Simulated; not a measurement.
The numbers below are computed, except where a source is named.
All-electron atom: Bk V in [Xe] 4f14 5d10 5f7 6p6 7p2 (not the ground configuration). Code: a radial shooting solver on a logarithmic mesh with Libxc functionals. Model: scalar-relativistic Kohn-Sham, MS2 meta-GGA, spin-polarised, spherical densities, finite nucleus; open shells are filled with parallel spins first (spin-orbit coupling, left out, can overturn this in heavy ions); meta-GGA in the generalised Kohn-Sham scheme; Fermi nuclear charge, rms radius 5.82 fm (estimated from 0.836 A^(1/3) + 0.57 fm).

Unscreened Slater integrals over Kohn-Sham orbitals (cm^-1). They are taken over the spin-up orbitals.

\begin{tabular}{lr}
integral & value \\ \hline
F0(7p,7p) & 61900 \\
F2(7p,7p) & 34792 \\
F0(7p,5f) & 78569 \\
F2(7p,5f) & 17321 \\
G2(7p,5f) & 4456.3 \\
G4(7p,5f) & 4150.7 \\
F0(7p,6p) & 75358 \\
F2(7p,6p) & 23767 \\
G0(7p,6p) & 4193.1 \\
G2(7p,6p) & 6082.6 \\
F0(7p,5d) & 80495 \\
F2(7p,5d) & 13014 \\
G1(7p,5d) & 2699.9 \\
G3(7p,5d) & 2846.6 \\
F0(5f,5f) & 187150 \\
F2(5f,5f) & 95195 \\
F4(5f,5f) & 62859 \\
F6(5f,5f) & 46399 \\
F0(5f,6p) & 147960 \\
F2(5f,6p) & 65999 \\
G2(5f,6p) & 39993 \\
G4(5f,6p) & 30552 \\
F0(5f,5d) & 212210 \\
F2(5f,5d) & 104190 \\
F4(5f,5d) & 68149 \\
G1(5f,5d) & 125860 \\
G3(5f,5d) & 78308 \\
G5(5f,5d) & 56094 \\
F0(6p,6p) & 130580 \\
F2(6p,6p) & 72124 \\
F0(6p,5d) & 157590 \\
F2(6p,5d) & 54943 \\
G1(6p,5d) & 15940 \\
G3(6p,5d) & 15540 \\
F0(5d,5d) & 251620 \\
F2(5d,5d) & 133580 \\
F4(5d,5d) & 91275 \\
\end{tabular}

Derived for the open shells (J is the average intra-shell exchange parameter used in DFT+U). 5f: F4/F2 = 0.660, F6/F2 = 0.487, J = (286 F2 + 195 F4 + 250 F6)/6435 = 7938 cm^-1. 7p: J = F2/5 = 6958 cm^-1.

The calculation behind this took 0.31 s (wall time) on one thread (processor not recorded).
